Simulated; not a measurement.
C64H62, a nanocrystal cut from hexagonal diamond. The state is a triplet with charge 0. Geometry PBE-D4/def2-SVP, that of the neutral singlet; atoms count from 1.

```xyz
126

C     3.143   -1.864   -0.273
C     4.046   -1.354    0.857
C     2.827   -0.702   -1.266
C     3.485    0.618   -0.838
C     2.296    1.270   -2.980
C     3.177    1.778   -1.837
C     3.298   -0.227    1.580
C     2.982    0.928    0.580
C     2.452    2.916   -1.116
C     1.134   -2.163   -3.255
C     0.764   -1.056   -4.264
C     2.149   -3.593    1.311
C     0.916   -2.935   -0.827
C     1.831   -2.443    0.312
C     0.614   -1.792   -1.853
C     1.301   -0.477   -1.380
C     0.093    0.116   -3.529
C     0.986    0.697   -2.406
C     1.652   -3.230    2.715
C     2.307   -1.931    3.194
C     1.083   -1.292    1.051
C     1.989   -0.771    2.206
C     0.765   -0.114    0.037
C     1.459    1.196    0.514
C     0.232    1.856   -1.659
C     1.147    2.386   -0.494
C    -0.140    3.011   -2.648
C     1.229    0.369    2.913
C     0.931    1.553    1.935
C     1.610    2.849    2.419
C     0.413    3.495    0.298
C     1.245    4.017    1.480
C    -1.245   -4.017   -1.480
C    -0.413   -3.495   -0.298
C    -1.610   -2.849   -2.419
C    -0.931   -1.553   -1.935
C    -1.229   -0.369   -2.913
C     0.140   -3.011    2.647
C    -1.147   -2.386    0.494
C    -0.232   -1.856    1.659
C    -1.459   -1.196   -0.514
C    -0.765    0.114   -0.037
C    -1.989    0.771   -2.206
C    -1.083    1.292   -1.051
C    -2.307    1.931   -3.194
C    -1.652    3.230   -2.715
C    -0.986   -0.697    2.406
C    -0.093   -0.116    3.529
C    -1.301    0.477    1.380
C    -0.614    1.792    1.853
C    -1.831    2.443   -0.312
C    -0.916    2.935    0.827
C    -2.149    3.593   -1.311
C    -0.764    1.056    4.264
C    -1.134    2.163    3.255
C    -2.452   -2.916    1.116
C    -2.982   -0.928   -0.580
C    -3.298    0.227   -1.580
C    -3.177   -1.778    1.837
C    -2.296   -1.270    2.980
C    -3.485   -0.618    0.838
C    -2.827    0.702    1.266
C    -4.046    1.354   -0.857
C    -3.143    1.864    0.273
H     3.653   -2.687   -0.820
H     5.013   -0.993    0.457
H     4.311   -2.169    1.555
H     3.227   -0.983   -2.257
H     4.583    0.482   -0.809
H     2.835    0.509   -3.575
H     2.072    2.095   -3.687
H     4.132    2.160   -2.254
H     3.923    0.167    2.411
H     3.494    1.839    0.938
H     3.105    3.364   -0.343
H     2.228    3.739   -1.825
H     2.230   -2.320   -3.210
H     0.717   -3.143   -3.558
H     1.654   -0.708   -4.825
H     0.052   -1.437   -5.026
H     3.237   -3.808    1.330
H     1.669   -4.538    0.984
H     1.455   -3.756   -1.353
H    -0.111    0.910   -4.274
H     1.879   -4.055    3.424
H     3.402   -2.066    3.302
H     1.939   -1.687    4.212
H     0.238    2.798   -3.667
H     0.349    3.960   -2.351
H     1.881    0.740    3.737
H     2.706    2.693    2.467
H     1.305    3.058    3.464
H     0.215    4.350   -0.380
H     2.152    4.542    1.119
H     0.642    4.781    2.015
H    -0.642   -4.781   -2.015
H    -2.152   -4.542   -1.120
H    -0.215   -4.350    0.380
H    -1.305   -3.058   -3.464
H    -2.706   -2.693   -2.467
H    -1.881   -0.740   -3.737
H    -0.348   -3.960    2.351
H    -0.239   -2.798    3.667
H    -1.940    1.687   -4.212
H    -3.402    2.066   -3.301
H    -1.879    4.055   -3.424
H     0.111   -0.910    4.274
H    -1.455    3.756    1.353
H    -1.669    4.538   -0.984
H    -3.237    3.807   -1.330
H    -0.052    1.438    5.026
H    -1.654    0.708    4.825
H    -0.717    3.143    3.558
H    -2.230    2.320    3.210
H    -2.228   -3.739    1.825
H    -3.105   -3.364    0.343
H    -3.494   -1.839   -0.938
H    -3.923   -0.167   -2.411
H    -4.132   -2.160    2.254
H    -2.072   -2.095    3.687
H    -2.835   -0.509    3.575
H    -4.583   -0.482    0.809
H    -3.227    0.983    2.257
H    -4.311    2.169   -1.555
H    -5.013    0.993   -0.457
H    -3.653    2.687    0.820
```

Single mean-field runs in def2-SVP are fitted with def2-universal-jkfit. The highest occupied level of the charge 0 triplet lies above zero (up to 0.36 eV). By energy differences its removal costs 0.63 eV (vertical, to the charge 1 doublet, at PBE0-D4/def2-SVP); self-interaction error and the lack of diffuse functions both raise the level. At PBE0-D4/def2-SVP a singlet of charge 0 lies 6.26 eV below the triplet at the same geometry.

Question: Estimate the Mulliken populations of the heavy atoms from the PBE0/def2-SVP orbitals of the program.

Answer: 
| atom | charge (e) | spin (α − β) |
| --- | --- | --- |
| C1 | 0.00 | 0.01 |
| C2 | 0.22 | -0.01 |
| C3 | 0.05 | 0.03 |
| C4 | 0.03 | -0.01 |
| C5 | 0.27 | 0.01 |
| C6 | -0.10 | 0.00 |
| C7 | 0.00 | 0.01 |
| C8 | 0.05 | 0.03 |
| C9 | 0.27 | 0.01 |
| C10 | 0.11 | -0.01 |
| C11 | 0.11 | -0.01 |
| C12 | 0.17 | -0.01 |
| C13 | 0.13 | 0.00 |
| C14 | -0.22 | 0.02 |
| C15 | -0.22 | 0.02 |
| C16 | -0.11 | 0.02 |
| C17 | 0.01 | 0.01 |
| C18 | -0.31 | 0.01 |
| C19 | -0.16 | 0.00 |
| C20 | 0.17 | -0.01 |
| C21 | -0.16 | 0.02 |
| C22 | -0.22 | 0.02 |
| C23 | 0.03 | 0.05 |
| C24 | -0.11 | 0.02 |
| C25 | -0.05 | 0.04 |
| C26 | -0.31 | 0.01 |
| C27 | 0.13 | -0.01 |
| C28 | 0.13 | 0.00 |
| C29 | -0.22 | 0.02 |
| C30 | 0.11 | -0.01 |
| C31 | 0.01 | 0.01 |
| C32 | 0.11 | -0.01 |
| C33 | 0.11 | -0.01 |
| C34 | 0.01 | 0.01 |
| C35 | 0.11 | -0.01 |
| C36 | -0.22 | 0.02 |
| C37 | 0.13 | 0.00 |
| C38 | 0.13 | -0.01 |
| C39 | -0.31 | 0.01 |
| C40 | -0.05 | 0.04 |
| C41 | -0.11 | 0.02 |
| C42 | 0.03 | 0.05 |
| C43 | -0.22 | 0.02 |
| C44 | -0.16 | 0.02 |
| C45 | 0.17 | -0.01 |
| C46 | -0.16 | 0.00 |
| C47 | -0.31 | 0.01 |
| C48 | 0.01 | 0.01 |
| C49 | -0.11 | 0.02 |
| C50 | -0.22 | 0.02 |
| C51 | -0.22 | 0.02 |
| C52 | 0.13 | 0.00 |
| C53 | 0.17 | -0.01 |
| C54 | 0.11 | -0.01 |
| C55 | 0.11 | -0.01 |
| C56 | 0.27 | 0.01 |
| C57 | 0.05 | 0.03 |
| C58 | 0.00 | 0.01 |
| C59 | -0.10 | 0.00 |
| C60 | 0.27 | 0.01 |
| C61 | 0.03 | -0.01 |
| C62 | 0.05 | 0.03 |
| C63 | 0.22 | -0.01 |
| C64 | 0.00 | 0.01 |
Mulliken values and Mayer orders depend strongly on the basis.

Question: Where does the spin sit?

Answer: Summed by element: C 0.56, H 1.44, of 2 unpaired in all. Largest on single atoms: H69 0.05, H122 0.05, C42 0.05.

Question: And the Mayer bond orders between bonded heavy atoms (over 0.3, the first 40 of 97)?

Answer: C1–C2 1.09 (1.53 Å); C1–C3 0.97 (1.56 Å); C1–C14 0.99 (1.55 Å); C2–C7 1.09 (1.53 Å); C3–C4 1.10 (1.54 Å); C3–C16 1.01 (1.55 Å); C4–C6 0.95 (1.56 Å); C4–C8 1.10 (1.54 Å); C5–C6 1.11 (1.53 Å); C5–C18 1.05 (1.54 Å); C6–C9 1.11 (1.53 Å); C7–C8 0.97 (1.56 Å); C7–C22 0.99 (1.55 Å); C8–C24 1.01 (1.55 Å); C9–C26 1.05 (1.54 Å); C10–C11 1.09 (1.54 Å); C10–C15 1.04 (1.54 Å); C11–C17 1.09 (1.54 Å); C12–C14 1.01 (1.56 Å); C12–C19 1.07 (1.53 Å); C13–C14 1.01 (1.54 Å); C13–C15 0.93 (1.56 Å); C13–C34 1.03 (1.54 Å); C14–C21 0.95 (1.56 Å); C15–C16 1.00 (1.56 Å); C15–C36 0.97 (1.57 Å); C16–C18 0.82 (1.59 Å); C16–C23 1.00 (1.56 Å); C17–C18 1.00 (1.55 Å); C17–C37 1.03 (1.54 Å); C18–C25 0.97 (1.57 Å); C19–C20 1.07 (1.53 Å); C19–C38 1.06 (1.53 Å); C20–C22 1.01 (1.56 Å); C21–C22 0.95 (1.56 Å); C21–C23 0.83 (1.59 Å); C21–C40 0.95 (1.55 Å); C22–C28 1.01 (1.54 Å); C23–C24 1.00 (1.56 Å); C23–C42 0.98 (1.55 Å).
